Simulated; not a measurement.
Values are calculated unless marked as measured or tabulated.
Correlation energies from several functionals, in hartree. Species: Rf4+ [Rn] 5f14; In+ [Kr] 4d10 5s2. Code: a radial shooting solver on a logarithmic mesh with Libxc functionals. Model: non-relativistic Kohn-Sham, exchange-only B88, spin-polarised, spherical densities, point nucleus. Every spin shell is full or empty, so the densities are truly spherical. Functionals are evaluated on that one density, not self-consistently.

| functional | Rf4+ | In+ |
|---|---|---|
| PW92 | -11.042 | -4.6138 |
| Chachiyo | -10.935 | -4.5528 |
| PBE | -6.6517 | -2.5663 |
| AM05 | -10.469 | -4.2961 |
| TPSS | -6.6483 | -2.5691 |
| SCAN | -6.7076 | -2.5683 |
| r2SCAN | -6.7070 | -2.5838 |
| B95 | -8.3540 | -3.1292 |
| Tao-Mo | -6.5359 | -2.4796 |

Of two timed runs behind this, the shorter took 0.2 s of wall time and the longer 0.3 s, on one thread (processor not recorded).
